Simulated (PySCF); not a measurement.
Ground-state electric properties of a mixed set of molecules.

All values: B3LYP/def2-SVPD (PySCF) at GFN2-xTB geometries, gas phase, one conformer each. Core orbitals are frozen in the response; Δα² is half the sum of the squared differences of the principal polarisabilities.

Question: Rank by dipole moment, lowest first.
A. `[CH2:1]=[CH:2][N:3]1[CH2:4][CH2:5][CH2:6][SiH2:7]1` with C1–C2–N3–C4 -3°, C2–N3–C4–C5 -164°, N3–C4–C5–C6 -40°, C4–C5–C6–Si7 37°, C5–C6–Si7–N3 -21°
B. `[CH2:1]=[CH:2][C@@H:3]1[CH2:4][CH2:5][SiH2:6][NH:7]1` with C1–C2–C3–C4 -117°, C2–C3–C4–C5 -80°, C3–C4–C5–Si6 -34°, C4–C5–Si6–N7 14°, C5–Si6–N7–C3 10°
C. `[CH2:1]1[CH2:2][C@@H:3]([N:4]2[CH2:5][CH2:6]2)[SiH2:7]1` with C2–C3–N4–C5 148°, Si7–C1–C2–C3 14°, C1–C2–C3–N4 -144°, C3–N4–C5–C6 -110°, C2–C3–Si7–C1 11°
D. `[CH2:1]=[C:2]1[CH2:3][CH2:4][C@H:5]1[NH:6][SiH3:7]` with C4–C5–N6–Si7 -157°, C1–C2–C3–C4 166°, C2–C3–C4–C5 8°, C3–C4–C5–N6 -129°, C1–C2–C5–C4 -166°
E. `[CH3:1][CH:2]([CH3:3])[CH:4]=[C:5]=[CH:6][C:7]#[N:8]` with C1–C2–C4–C5 -117°
F. `[CH3:1][O:2][CH2:3][C@H:4]([CH3:5])[CH2:6][F:7]` with C1–O2–C3–C4 -179°, O2–C3–C4–C5 -177°, C3–C4–C6–F7 -173°

Answer: B (0.47 D), C (0.75 D), D (0.99 D), A (1.62 D), F (2.85 D), E (4.99 D).

Question: Rank by mean static polarisability, highest first.
A. `CC(C)C=C=CC#N`
B. `C1C[C@@H](N2CC2)[SiH2]1`
C. `C[C@H](CF)COC`
D. `C=C1CC[C@H]1N[SiH3]`

Answer: A (14.04 Å³), D (13.76 Å³), B (13.46 Å³), C (10.27 Å³).

Question: Rank by HOMO–LUMO gap, lowest first.
A. `C([C@H]1N[SiH2]CC1)=C`
B. `COC[C@H](C)CF`
C. `C1[C@@H](N[SiH3])C(=C)C1`
D. `C=CN1CCC[SiH2]1`
E. `C1N(C1)[C@H]1[SiH2]CC1`

Answer: D (5.74 eV), E (5.90 eV), C (6.11 eV), A (6.37 eV), B (7.81 eV).

All values together:

| SMILES | formula | μ (D) | HOMO (eV) | LUMO (eV) | α (Å³) | Δα (Å³) | electrons | α per electron (Å³) |
| --- | --- | --- | --- | --- | --- | --- | --- | --- |
| COC[C@H](C)CF | C5H11FO | 2.85 | -7.45 | 0.36 | 10.27 | 2.41 | 58 | 0.177 |
| C=CN1CCC[SiH2]1 | C5H11NSi | 1.62 | -5.65 | 0.10 | 13.95 | 5.46 | 62 | 0.225 |
| C=C[C@@H]1CC[SiH2]N1 | C5H11NSi | 0.47 | -6.42 | -0.05 | 13.63 | 4.83 | 62 | 0.220 |
| C=C1CC[C@H]1N[SiH3] | C5H11NSi | 0.99 | -6.41 | -0.31 | 13.76 | 4.04 | 62 | 0.222 |
| C1C[C@@H](N2CC2)[SiH2]1 | C5H11NSi | 0.75 | -5.98 | -0.08 | 13.46 | 2.79 | 62 | 0.217 |
| CC(C)C=C=CC#N | C7H9N | 4.99 | -7.76 | -1.45 | 14.04 | 9.90 | 58 | 0.242 |

Conformers: `[CH3:1][O:2][CH2:3][C@H:4]([CH3:5])[CH2:6][F:7]` with C1–O2–C3–C4 -179°, O2–C3–C4–C5 -177°, C3–C4–C6–F7 -173°; `[CH2:1]=[CH:2][N:3]1[CH2:4][CH2:5][CH2:6][SiH2:7]1` with C1–C2–N3–C4 -3°, C2–N3–C4–C5 -164°, N3–C4–C5–C6 -40°, C4–C5–C6–Si7 37°, C5–C6–Si7–N3 -21°; `[CH2:1]=[CH:2][C@@H:3]1[CH2:4][CH2:5][SiH2:6][NH:7]1` with C1–C2–C3–C4 -117°, C2–C3–C4–C5 -80°, C3–C4–C5–Si6 -34°, C4–C5–Si6–N7 14°, C5–Si6–N7–C3 10°; `[CH2:1]=[C:2]1[CH2:3][CH2:4][C@H:5]1[NH:6][SiH3:7]` with C4–C5–N6–Si7 -157°, C1–C2–C3–C4 166°, C2–C3–C4–C5 8°, C3–C4–C5–N6 -129°, C1–C2–C5–C4 -166°; `[CH2:1]1[CH2:2][C@@H:3]([N:4]2[CH2:5][CH2:6]2)[SiH2:7]1` with C2–C3–N4–C5 148°, Si7–C1–C2–C3 14°, C1–C2–C3–N4 -144°, C3–N4–C5–C6 -110°, C2–C3–Si7–C1 11°; `[CH3:1][CH:2]([CH3:3])[CH:4]=[C:5]=[CH:6][C:7]#[N:8]` with C1–C2–C4–C5 -117°.

Timing: 6 timed runs behind this (TDDFT B3LYP/def2-SVPD; inputs of 17 to 18 atoms) took 79 s to 1.9 min of wall time each (median 90 s), on one thread of Arm Neoverse N1 or Intel Xeon at 2.5 GHz. The hosts were shared with other jobs.
